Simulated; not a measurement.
Starting geometry of a relaxation: [ZnI2]+ (intended: bonds Zn1–I2, Zn1–I3), every atom displaced at random, sigma 0.20 A.

```xyz
3

Zn     0.0754     0.2470    -0.0179
I     -0.3126     1.9281    -1.4551
I      0.2372    -2.1751     1.4730
```
Charge +1, spin multiplicity 2.

Task: Does this structure survive relaxation with PBE0/def2-TZVP with def2 ECPs, unrestricted, and what comes out?

Result: After 5 energy evaluations the energy has fallen by 12.3 kcal/mol and the intended bonds are there. The end point (D∞h): minimum.

Final geometry:
Bond lengths (Å): Zn1–I2 2.442, Zn1–I3 2.442; angles (°): I2–Zn1–I3 179.8.

At the end point <S²> = 0.76. Spin–orbit coupling is left out, which matters for heavy atoms. The multiplicity was held at 2; other spin states were not compared, and one may lie lower. Bonds are judged by distance (1.2 times the sum of covalent radii, 1.32 for bridging hydrogen, 1.5 where pieces are held stiffly; atoms across a flat four-ring of two O, N, S or halogen bridges, and doubly bridged s-block atoms, are not joined).
